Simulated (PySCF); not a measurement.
## Mayer bond orders and bond lengths

C₆H₁₁F₃Si.
SMILES with atom numbers: `[CH3:1][C:2]([CH3:3])([CH3:4])[SiH2:5][C:6]([F:7])=[C:8]([F:9])[F:10]` (hydrogens: H11, H12, H13 on C1; H14, H15, H16 on C3; H17, H18, H19 on C4; H20, H21 on Si5)

Geometry (PBE0-D3(BJ)/def2-SVP, Å), atoms numbered from 1 in this order:
```xyz
21
C6H11F3Si angstrom
C     -0.7521    0.8848    1.2365
C     -0.8672   -0.1331    0.0985
C     -1.1926    0.5827   -1.2156
C     -1.9510   -1.1649    0.4219
Si     0.7938   -1.0425   -0.0742
C      2.1524    0.1801   -0.5250
F      2.0954    0.7175   -1.7624
C      3.1475    0.6022    0.2623
F      3.3234    0.1814    1.4907
F      4.0561    1.4738   -0.0836
H     -1.7082    1.4210    1.3684
H      0.0235    1.6402    1.0318
H     -0.5077    0.4034    2.1973
H     -0.4153    1.3117   -1.4910
H     -1.2952   -0.1261   -2.0529
H     -2.1486    1.1279   -1.1247
H     -1.7450   -1.6980    1.3643
H     -2.0524   -1.9172   -0.3770
H     -2.9307   -0.6676    0.5325
H      1.1776   -1.7006    1.2091
H      0.7279   -2.0544   -1.1726
```

Bond orders from the PBE0/pcSseg-1 density (PySCF). Geometry: PBE0-D3(BJ)/def2-SVP, one conformer, isolated molecule.

Question: Where do the orders between heavy atoms depart from those drawn in the SMILES?

Answer: The largest departure is 0.289, at C6–C8 (drawn double, 1.711). Drawn single, order below 0.88: C2–Si5 (0.868) and Si5–C6 (0.829).

Question: Give the Mayer order of every bond, beside its length.

Answer: 
```json
{"bond": "C1–C2", "drawn as": "single", "length (Å)": "1.531", "Mayer order": "1.005"}
{"bond": "C2–C3", "drawn as": "single", "length (Å)": "1.531", "Mayer order": "1.008"}
{"bond": "C2–C4", "drawn as": "single", "length (Å)": "1.531", "Mayer order": "1.014"}
{"bond": "C2–Si5", "drawn as": "single", "length (Å)": "1.902", "Mayer order": "0.868"}
{"bond": "Si5–C6", "drawn as": "single", "length (Å)": "1.882", "Mayer order": "0.829"}
{"bond": "C6–F7", "drawn as": "single", "length (Å)": "1.350", "Mayer order": "0.885"}
{"bond": "C6–C8", "drawn as": "double", "length (Å)": "1.337", "Mayer order": "1.711"}
{"bond": "C8–F9", "drawn as": "single", "length (Å)": "1.310", "Mayer order": "1.020"}
{"bond": "C8–F10", "drawn as": "single", "length (Å)": "1.306", "Mayer order": "1.046"}
{"bond": "C1–H11", "drawn as": "single", "length (Å)": "1.104", "Mayer order": "0.960"}
{"bond": "C1–H12", "drawn as": "single", "length (Å)": "1.102", "Mayer order": "0.957"}
{"bond": "C1–H13", "drawn as": "single", "length (Å)": "1.102", "Mayer order": "0.960"}
{"bond": "C3–H14", "drawn as": "single", "length (Å)": "1.101", "Mayer order": "0.954"}
{"bond": "C3–H15", "drawn as": "single", "length (Å)": "1.102", "Mayer order": "0.960"}
{"bond": "C3–H16", "drawn as": "single", "length (Å)": "1.104", "Mayer order": "0.959"}
{"bond": "C4–H17", "drawn as": "single", "length (Å)": "1.102", "Mayer order": "0.959"}
{"bond": "C4–H18", "drawn as": "single", "length (Å)": "1.102", "Mayer order": "0.960"}
{"bond": "C4–H19", "drawn as": "single", "length (Å)": "1.104", "Mayer order": "0.960"}
{"bond": "Si5–H20", "drawn as": "single", "length (Å)": "1.492", "Mayer order": "0.950"}
{"bond": "Si5–H21", "drawn as": "single", "length (Å)": "1.495", "Mayer order": "0.956"}
```

By pair of heavy elements: C–C: lowest C1–C2 and C2–C3 (1.005, 1.531 Å), highest C6–C8 (1.711, 1.337 Å). C–Si: lowest Si5–C6 (0.829, 1.882 Å), highest C2–Si5 (0.868, 1.902 Å); in 1 of the 1 pairs the longer bond (by over 0.003 Å) has the higher order (by 0.02 or more). C–F: lowest C6–F7 (0.885, 1.350 Å), highest C8–F10 (1.046, 1.306 Å). Bonds named together lie within 0.004.

Question: Sum the orders of all bonds at each heavy atom with more than one neighbour and set the sums beside the valence in the SMILES.

Answer: C1 3.882 (drawn 4), C2 3.895 (drawn 4), C3 3.881 (drawn 4), C4 3.893 (drawn 4), Si5 3.603 (drawn 4), C6 3.425 (drawn 4), C8 3.777 (drawn 4). Orders between atoms that aren't bonded are not in these sums.

Mayer orders depend on the basis set.

Timing: the PBE0/pcSseg-1 NMR shielding run behind this (21 atoms in its input) took 53 s on one thread of Arm Neoverse V2, with a peak memory of 1.2 GiB. The host was shared, so the time is rough.
